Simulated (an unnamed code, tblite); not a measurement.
Complexes of V with 2 d electrons: vertical IE (eV) at several levels, gas phase, relaxed structures; the unnamed code, xTB through tblite. Raw xTB energies of ions are shifted by several eV. Singlets are spin-restricted. The spins of the ions were chosen, not always searched. Names give formal oxidation states. The structures are stationary points that may keep the symmetry of their start. Remarks come from the PBE and PBE0 runs and from stability tests at other levels; not every state was tested.

```tsv
species	state	geometry	GFN1-xTB	PBE-D4/def2-TZVP	r2SCAN-D4/def2-TZVP	PBE0-D4/def2-TZVP	remarks
VCl3	triplet to doublet	r2SCAN-D4/def2-SVP	14.02	8.78	9.18	9.71	–
[V(NH3)4(mal)]+ (C3H14N4O4V⁺)	triplet to doublet	PBE-D4/def2-SVP	17.19	10.97	11.37	12.04	spin-contaminated (⟨S²⟩ up to 0.92) (+2 doublet)
cis-[VBr2(NH3)4]+ (VBr2N4H12⁺)	triplet to doublet	r2SCAN-D4/def2-SVP	16.55	11.03	11.46	11.93	spin-contaminated (⟨S²⟩ up to 0.83) (+2 doublet)
V(NH2)3 (VN3H6)	triplet to doublet	PBE-D4/def2-SVP	12.61	6.77	6.96	7.25	spin-contaminated (⟨S²⟩ up to 0.85) (+1 doublet)
VF3	triplet to doublet	r2SCAN-D4/def2-TZVP	17.27	9.74	10.12	10.70	–
```

Hardware: 56 runs behind this (inputs of 4 to 26 atoms), on 1 to 4 threads of various AMD EPYC and Intel Xeon processors, plus one NVIDIA H100 GPU for 10 of the runs. The unnamed code was a development build.
